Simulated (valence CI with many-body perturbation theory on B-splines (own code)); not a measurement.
E1 transitions of Ds⁷⁷⁺

Computed by valence CI with perturbative core correlation (CI+MBPT): five valence electrons over a frozen Dirac-Fock core [Ar] 3d10, radial functions for each j: 11 s, 11 p, 10 d, 8 f, 5 g, 2 h, with the one-electron correlation potential Σ1 (screened to all orders), the two-electron term Σ2, the three-electron term Σ3, Breit, model QED; selected single and double excitations, second order for the rest, scaled by the run's own slope (own B-spline code, finite nucleus).

No measured spectrum was set against this ion. As an estimate, large intervals hold to a few tenths of a per cent, small ones and those within an open d or f shell to about a per cent. Among the levels kept, up to 2300 cm⁻¹ of a level comes from second order outside the variational space, and about a tenth of that is noise between levels of different J, which matters for small intervals.

Lines 101 to 150 of 564 in falling wavelength, among levels below 2203.7 eV, chosen from the strongest by gf and those to the six lowest levels. Wavelengths and rates use the calculated energies. Electric multipoles are in the length gauge, E1 and E2 with the static RPA response of the core. Weak lines are less certain than strong ones. Lines between different terms over intervals too small for the method are left out, as are lines whose strength nearly cancels. Where a level lies close to another of its J and parity, the split of strength between their lines is uncertain. The highest levels of a list are the least certain.

Levels are named by their leading jj configuration (3d3/2^4 stands for four electrons in 3d with j = 3/2), which in mixed levels can hold well under half, so a name can repeat and another be missing. Letters in brackets count levels of one name in rising energy.

| λ vac (nm) | Upper | Lower | A (s⁻¹) | S (a.u.) |
| --- | --- | --- | --- | --- |
| 4.274 | (4s^2 4p1/2 4p3/2 4d3/2) J=3/2 [a] | (4s^2 4p1/2 4p3/2^2) J=3/2 | 2.63e+10 | 4.06e-03 |
| 4.273 | (4s^2 4p1/2 4p3/2 4d3/2) J=1/2 [a] | (4s^2 4p1/2 4p3/2^2) J=3/2 | 3.12e+10 | 2.41e-03 |
| 4.265 | (4s^2 4p1/2^2 4d3/2) J=3/2 | (4s^2 4p1/2^2 4p3/2) J=3/2 | 7.44e+10 | 1.14e-02 |
| 4.227 | (4s 4p1/2^2 4d3/2 4d5/2) J=7/2 [b] | (4s 4p1/2^2 4p3/2 4d5/2) J=7/2 [a] | 5.95e+10 | 1.77e-02 |
| 4.218 | (4s^2 4p1/2 4d3/2 4d5/2) J=9/2 | (4s^2 4p1/2 4p3/2 4d5/2) J=9/2 | 7.53e+10 | 2.79e-02 |
| 4.170 | (4s^2 4p1/2 4d3/2 4f5/2) J=9/2 | (4s^2 4p1/2 4d3/2 4d5/2) J=9/2 | 6.50e+10 | 2.33e-02 |
| 4.131 | (4s 4p1/2^2 4d3/2 4f7/2) J=11/2 | (4s 4p1/2^2 4p3/2 4f7/2) J=9/2 [a] | 3.46e+10 | 1.44e-02 |
| 4.058 | (4s 4p1/2^2 4d3/2 4f7/2) J=11/2 | (4s 4p1/2^2 4p3/2 4f7/2) J=11/2 | 7.00e+10 | 2.77e-02 |
| 4.018 | (4s 4p1/2^2 4d3/2 4d5/2) J=9/2 | (4s 4p1/2^2 4p3/2 4d5/2) J=9/2 | 9.17e+10 | 2.94e-02 |
| 4.017 | (4s 4p1/2^2 4d3/2 4f5/2) J=9/2 | (4s 4p1/2^2 4d3/2 4d5/2) J=9/2 | 7.88e+10 | 2.52e-02 |
| 4.002 | (4s^2 4p1/2^2 4f5/2) J=5/2 | (4s^2 4p1/2^2 4d5/2) J=5/2 | 2.71e+10 | 5.14e-03 |
| 3.827 | (4s^2 4p1/2 4p3/2 4d3/2) J=5/2 [b] | (4s^2 4p1/2 4p3/2^2) J=3/2 | 1.19e+10 | 1.98e-03 |
| 3.822 | (4s^2 4p1/2 4d3/2 4f7/2) J=9/2 [b] | (4s^2 4p1/2 4p3/2 4f7/2) J=7/2 [a] | 5.43e+10 | 1.50e-02 |
| 3.775 | (4s^2 4p1/2 4p3/2 4d3/2) J=3/2 [b] | (4s^2 4p1/2 4p3/2^2) J=3/2 | 3.70e+09 | 3.93e-04 |
| 3.761 | (4s^2 4p1/2 4p3/2 4d3/2) J=1/2 [b] | (4s^2 4p1/2 4p3/2^2) J=3/2 | 5.94e+10 | 3.12e-03 |
| 3.566 | (4s^2 4p1/2 4d3/2 4f7/2) J=9/2 [b] | (4s^2 4p1/2 4d3/2 4d5/2) J=7/2 [b] | 1.16e+11 | 2.59e-02 |
| 3.545 | (4s^2 4p1/2 4p3/2 4f7/2) J=7/2 [a] | (4s^2 4p1/2 4p3/2 4d5/2) J=5/2 [b] | 1.40e+11 | 2.47e-02 |
| 3.534 | (4s^2 4p1/2 4p3/2 4f7/2) J=5/2 [a] | (4s^2 4p1/2 4p3/2 4d5/2) J=5/2 [b] | 1.23e+11 | 1.61e-02 |
| 3.530 | (4s^2 4p1/2 4d5/2 4f7/2) J=7/2 [a] | (4s^2 4p1/2 4d5/2^2) J=7/2 | 2.23e+11 | 3.88e-02 |
| 3.529 | (4s^2 4p1/2 4p3/2 4f7/2) J=7/2 [b] | (4s^2 4p1/2 4p3/2 4d5/2) J=7/2 [b] | 1.24e+11 | 2.15e-02 |
| 3.529 | (4s^2 4p1/2 4d5/2 4f7/2) J=9/2 [a] | (4s^2 4p1/2 4d5/2^2) J=9/2 | 2.18e+11 | 4.74e-02 |
| 3.521 | (4s 4p1/2^2 4p3/2 4f7/2) J=7/2 [b] | (4s 4p1/2^2 4p3/2 4d5/2) J=5/2 [b] | 3.37e+11 | 5.81e-02 |
| 3.515 | (4s^2 4p1/2 4p3/2 4f7/2) J=9/2 [b] | (4s^2 4p1/2 4p3/2 4d5/2) J=7/2 [b] | 3.27e+11 | 7.02e-02 |
| 3.509 | (4s 4p1/2^2 4p3/2 4f7/2) J=3/2 | (4s 4p1/2^2 4p3/2 4d5/2) J=1/2 | 3.85e+11 | 3.28e-02 |
| 3.499 | (4s 4p1/2^2 4d3/2 4f7/2) J=5/2 [b] | (4s 4p1/2^2 4p3/2 4f5/2) J=3/2 [a] | 1.14e+11 | 1.45e-02 |
| 3.494 | (4s^2 4p1/2 4p3/2 4f7/2) J=7/2 [b] | (4s^2 4p1/2 4p3/2 4d5/2) J=5/2 [b] | 2.13e+11 | 3.58e-02 |
| 3.480 | (4s^2 4p1/2 4d3/2 4f7/2) J=7/2 [b] | (4s^2 4p1/2 4d3/2 4d5/2) J=5/2 [b] | 1.83e+11 | 3.05e-02 |
| 3.469 | (4s^2 4p1/2 4p3/2 4f7/2) J=5/2 [b] | (4s^2 4p1/2 4p3/2 4d5/2) J=3/2 [b] | 4.24e+11 | 5.24e-02 |
| 3.467 | (4s^2 4p1/2 4p3/2 4f7/2) J=3/2 | (4s^2 4p1/2 4p3/2 4d5/2) J=1/2 | 4.22e+11 | 3.47e-02 |
| 3.465 | (4s 4p1/2^2 4p3/2 4f7/2) J=7/2 [a] | (4s 4p1/2^2 4p3/2 4d5/2) J=7/2 [a] | 1.51e+11 | 2.48e-02 |
| 3.461 | (4s 4p1/2^2 4p3/2 4f7/2) J=9/2 [a] | (4s 4p1/2^2 4p3/2 4d5/2) J=7/2 [a] | 3.29e+11 | 6.74e-02 |
| 3.457 | (4s^2 4p1/2 4d5/2 4f7/2) J=5/2 [a] | (4s^2 4p1/2 4d5/2^2) J=5/2 | 4.01e+11 | 4.91e-02 |
| 3.450 | (4s^2 4p1/2 4d5/2 4f7/2) J=3/2 [a] | (4s^2 4p1/2 4d5/2^2) J=3/2 | 4.58e+11 | 3.71e-02 |
| 3.446 | (4s 4p1/2^2 4d3/2 4f7/2) J=7/2 [b] | (4s 4p1/2^2 4d3/2 4d5/2) J=5/2 [b] | 3.86e+11 | 6.23e-02 |
| 3.444 | (4s 4p1/2^2 4d3/2 4f7/2) J=3/2 | (4s 4p1/2^2 4d3/2 4d5/2) J=1/2 | 4.39e+11 | 3.54e-02 |
| 3.430 | (4s 4p1/2^2 4p3/2 4f7/2) J=5/2 [a] | (4s 4p1/2^2 4p3/2 4d5/2) J=3/2 [a] | 4.69e+11 | 5.61e-02 |
| 3.428 | (4s^2 4p1/2 4d3/2 4f7/2) J=5/2 [b] | (4s^2 4p1/2 4d3/2 4d5/2) J=3/2 [b] | 3.88e+11 | 4.64e-02 |
| 3.415 | (4s 4p1/2^2 4p3/2 4f7/2) J=5/2 [b] | (4s 4p1/2^2 4p3/2 4d5/2) J=3/2 [b] | 3.35e+11 | 3.96e-02 |
| 3.412 | (4s^2 4p1/2 4d3/2 4f5/2) J=5/2 [a] | (4s 4p1/2^2 4p3/2 4d5/2) J=3/2 [b] | 1.00e+11 | 1.18e-02 |
| 3.411 | (4s^2 4p1/2 4d3/2 4f7/2) J=9/2 [a] | (4s^2 4p1/2 4d3/2 4d5/2) J=9/2 | 8.97e+10 | 1.76e-02 |
| 3.407 | (4s^2 4p1/2 4d5/2 4f7/2) J=3/2 [b] | (4s^2 4p1/2 4d5/2^2) J=1/2 | 6.30e+11 | 4.92e-02 |
| 3.404 | (4s 4p1/2^2 4d3/2 4f7/2) J=7/2 [b] | (4s 4p1/2^2 4d3/2 4d5/2) J=7/2 [b] | 1.05e+11 | 1.64e-02 |
| 3.403 | (4s^2 4p1/2^2 4f7/2) J=7/2 | (4s^2 4p1/2^2 4d5/2) J=5/2 | 7.03e+11 | 1.09e-01 |
| 3.402 | (4s^2 4p1/2 4d3/2 4f7/2) J=5/2 [a] | (4s^2 4p1/2 4d3/2 4d5/2) J=3/2 [a] | 4.65e+11 | 5.41e-02 |
| 3.400 | (4s 4p1/2^2 4d3/2 4f7/2) J=5/2 [b] | (4s 4p1/2^2 4d3/2 4d5/2) J=3/2 [b] | 2.72e+11 | 3.16e-02 |
| 3.398 | (4s^2 4p1/2 4p3/2 4f7/2) J=7/2 [a] | (4s^2 4p1/2 4p3/2 4d5/2) J=5/2 [a] | 3.60e+11 | 5.57e-02 |
| 3.395 | (4s^2 4p1/2 4d5/2 4f7/2) J=1/2 | (4s^2 4p1/2 4d5/2^2) J=1/2 | 6.91e+11 | 2.67e-02 |
| 3.391 | (4s^2 4p1/2 4d3/2 4f7/2) J=7/2 [a] | (4s^2 4p1/2 4d3/2 4d5/2) J=5/2 [a] | 4.79e+11 | 7.37e-02 |
| 3.389 | (4s 4p1/2^2 4p3/2 4f7/2) J=7/2 [a] | (4s 4p1/2^2 4p3/2 4d5/2) J=5/2 [a] | 4.56e+11 | 7.01e-02 |
| 3.387 | (4s^2 4p1/2 4d3/2 4f7/2) J=3/2 | (4s^2 4p1/2 4d3/2 4d5/2) J=1/2 | 5.43e+11 | 4.17e-02 |

The run behind this took 5.4 min of wall time on one thread of Arm Neoverse V1. The host was shared, so the time is rough.
